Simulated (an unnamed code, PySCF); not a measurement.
Gas-phase reaction 18 R1 → P1 + 24 P2, each structure at its B3LYP-D3(BJ)/def2-SVP stationary point, reached from a drawn start (curvature not checked).
P1, C12H12 (SMILES C12C3C4C1C1C4C4C5C3C2C5C14) (charge 0, multiplicity 1):
```xyz
24

C      1.556     0.000     0.782
C      0.778     1.348     0.782
C     -0.778     1.348     0.782
C     -1.556     0.000     0.782
C     -0.778    -1.348     0.782
C      0.778    -1.348     0.782
H      2.494     0.000     1.355
H      1.247     2.160     1.355
H     -1.247     2.160     1.355
H     -2.494     0.000     1.355
H     -1.247    -2.160     1.355
H      1.247    -2.160     1.355
C      1.556     0.000    -0.782
C      0.778     1.348    -0.782
C     -0.778     1.348    -0.782
C     -1.556     0.000    -0.782
C     -0.778    -1.348    -0.782
C      0.778    -1.348    -0.782
H      2.494     0.000    -1.355
H      1.247     2.160    -1.355
H     -1.247     2.160    -1.355
H     -2.494     0.000    -1.355
H     -1.247    -2.160    -1.355
H      1.247    -2.160    -1.355
```
R1, C2H6 (SMILES CC) (charge 0, multiplicity 1):
```xyz
8

C      0.0000     0.0000     0.7635
C      0.0000     0.0000    -0.7635
H      0.0000     1.0254     1.1679
H     -0.8880    -0.5127     1.1679
H      0.8880    -0.5127     1.1679
H      0.0000    -1.0254    -1.1679
H     -0.8880     0.5127    -1.1679
H      0.8880     0.5127    -1.1679
```
P2: CH4 (SMILES C), charge 0, multiplicity 1.

P less R. No zero-point or thermal terms.

Cores are frozen in the correlated methods. CBS(a, b) extrapolates the correlation energy as X⁻³ and adds the Hartree–Fock energy of set b.

The values were computed with the unnamed code (Gaussian basis) for Hartree–Fock, density functionals and correlated methods; PySCF for the D3/D4 terms. No computed number here is a measurement.

The comparison value is 117.10 kcal/mol (MP2/CBS(cc-pVTZ, cc-pVQZ) + ΔCCSD(T)/cc-pVDZ). It is a level with limits of its own, not the exact answer.

### Question
Order these levels by how close they come to the comparison value for the reaction energy, closest first: BLYP-D4/def2-TZVPP, r2SCAN/def2-TZVPP, r2SCAN-D3(BJ)/def2-TZVPP, HF/cc-pVQZ, BLYP/def2-TZVPP. Give each level's value less the comparison value.

### Answer
BLYP/def2-TZVPP (-0.05 kcal/mol), BLYP-D4/def2-TZVPP (-5.49 kcal/mol), r2SCAN-D3(BJ)/def2-TZVPP (7.51 kcal/mol), r2SCAN/def2-TZVPP (8.16 kcal/mol), HF/cc-pVQZ (25.42 kcal/mol)

The unnamed code is a quantum-chemistry and plane-wave program.
